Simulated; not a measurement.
Coulomb parameter of the 5f shell of the uranium ion U+ in the model configuration [Rn] 5f4 7s1, as a second difference U = [E(n + 0.5) + E(n - 0.5) - 2 E(n)] / (0.5)^2 with all orbitals relaxed. "Bare": the charge of the atom changes with n. "Screened": the 7s shell takes up the change at fixed total charge, which measures U(5f,5f) + U(7s,7s) - 2 U(5f,7s). Method: scalar-relativistic Kohn-Sham, PBEsol, spin-unpolarised, spherical densities, point nucleus; computed with a radial shooting solver on a logarithmic mesh with Libxc functionals.

case              configuration  E - E(n) (eV)
start              [Rn] 5f4 7s1          0.000
bare +0.5        [Rn] 5f4.5 7s1         -2.173
bare -0.5        [Rn] 5f3.5 7s1          4.636
screened +0.5  [Rn] 5f4.5 7s0.5          1.298
screened -0.5  [Rn] 5f3.5 7s1.5         -0.704

U(bare) = 9.854 eV, U(screened by 7s) = 2.373 eV, against the Slater integral F0(5f,5f) = 15.908 eV with frozen orbitals.

Timing: 5 timed runs behind this needed 0.2 to 0.21 s of wall time each (median 0.2 s), on one thread (processor not recorded).
